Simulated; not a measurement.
Reactions of C$_{2}$H$_{10}$N$_{2}$Si, SMILES `NCC[SiH2]N`.

Gas-phase electronic energies from the program, PBE0-D4/def2-TZVP geometries. CBS: MP2 limit from def2 TZ/QZ plus the TZ coupled-cluster correction, frozen cores. This one scheme is used for every species. Functionals use def2-TZVPP. Triplets are unrestricted, without spin–orbit coupling. For Se outer-core shells are correlated without core-valence functions, which leaves a few kJ/mol of doubt a bond. Scalar relativity is left out up to krypton. Each species was taken in one conformer, which may not be the lowest.

| reaction | PBE-D4 (kcal/mol) |
| --- | --- |
| `NCC[SiH2]N` + `[SiH3]S` → `N[SiH2]S[SiH3]` + `CCN` | -20.0 |
| `NCC[SiH2]N` + `BNC` → `BN(C)[SiH2]N` + `CCN` | -11.8 |
| `NCC[SiH2]N` → `[CH2]` (triplet) + `NC[SiH2]N` | 106.9 |
| `NCC[SiH2]N` + `C=CS` → `C=CS[SiH2]N` + `CCN` | -18.9 |
| `NCC[SiH2]N` → `CC(N)[SiH2]N` | 0.6 |
| `NCC[SiH2]N` → `C[Si](C)(N)N` | -45.2 |
| `NCC[SiH2]N` + H–F → `N[SiH2]CCF` + NH₃ | -0.7 |
| `NCC[SiH2]N` + H₂Se → `N[SiH2][SeH]` + `CCN` | -19.3 |
| `NCC[SiH2]N` + `B1CN1` → `NCC1BN1` + `C[SiH2]N` | -4.5 |
| `NCC[SiH2]N` → `CN[SiH2]CN` | 11.0 |

Task: Give the CCSD(T)/CBS values in the same order. (An estimate is asked.)

Result: The calculation gave: -19.4, -13.4, 106.1, -18.3, 1.0, -47.3, 1.1, -18.8, -4.2, 12.4 kcal/mol.

Largest T1 diagnostic: 0.013, for `B1CN1`.

Wall-clock times of runs on species here (2 to 15 atoms): PBE-D4/def2-TZVPP single point (21 runs), 0.2 to 4 s each; CCSD(T)/def2-TZVPP single point (21 runs), 0.25 s to 20 min each. They ran on 2 to 4 threads of various AMD EPYC, Arm Neoverse and Intel Xeon processors (where recorded). Some hosts were shared with other jobs. The program was a development build.
